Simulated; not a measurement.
`O/C=[C](\S)[InH2]` at its PBE0-D4/def2-TZVP geometry, where that method's forces vanish. Charge 0, multiplicity 1. In: def2 effective core potential.

```
atom   x (Å)   y (Å)   z (Å)
  O1   0.190  -2.329  -0.410
  C2   0.440  -1.156   0.167
  C3  -0.050   0.044  -0.205
  S4  -1.048   0.040  -1.683
 In5   0.528   1.797   0.846
  H6  -0.418  -2.143  -1.153
  H7   1.112  -1.260   1.015
  H8  -2.263   0.127  -1.111
  H9   1.588   1.556   2.186
 H10  -0.079   3.324   0.347
```

(1) For each bond, give half the difference of the two atoms' forces along it (eV/Å; positive pushes the atoms apart) under PBE-D4, r2SCAN-D4, B3LYP-D4, ωB97M-V in def2-TZVPP. (Estimate.)

Answers

(1) Computed: 
| bond | length (Å) | PBE-D4 | r2SCAN-D4 | B3LYP-D4 | ωB97M-V |
| --- | --- | --- | --- | --- | --- |
| O1–C2 | 1.330 | 0.31 | 0.22 | 0.35 | 0.38 |
| O1–H6 | 0.977 | 0.48 | 0.06 | -0.07 | -0.22 |
| C2–C3 | 1.349 | 0.31 | 0.14 | -0.10 | -0.21 |
| C2–H7 | 1.087 | -0.05 | -0.13 | -0.21 | -0.13 |
| C3–S4 | 1.783 | 0.05 | 0.09 | 0.21 | 0.23 |
| C3–In5 | 2.124 | -0.10 | -0.05 | 0.09 | -0.03 |
| S4–H8 | 1.345 | 0.26 | 0.01 | -0.04 | -0.13 |
| In5–H9 | 1.726 | 0.05 | -0.04 | 0.00 | -0.06 |
| In5–H10 | 1.717 | 0.04 | -0.04 | -0.01 | -0.05 |

B3LYP here is the variant with VWN-RPA as its local correlation; programs differ in this.

Wall times of runs on this molecule (10 atoms): PBE-D4/def2-TZVPP single point, 3.4 s; PBE0-D4/def2-TZVPP single point, 4.4 s; B3LYP-D4/def2-TZVPP single point, 7.5 s; B97M-V/def2-TZVPP single point, 11 s; PBE0-D4/def2-TZVP relaxation, 92 s; PBE0-D4/def2-TZVP vibrational analysis, 3.5 min. They ran on 4 threads of Intel Xeon Platinum 8259CL. The hosts were shared, and the program was a development build.
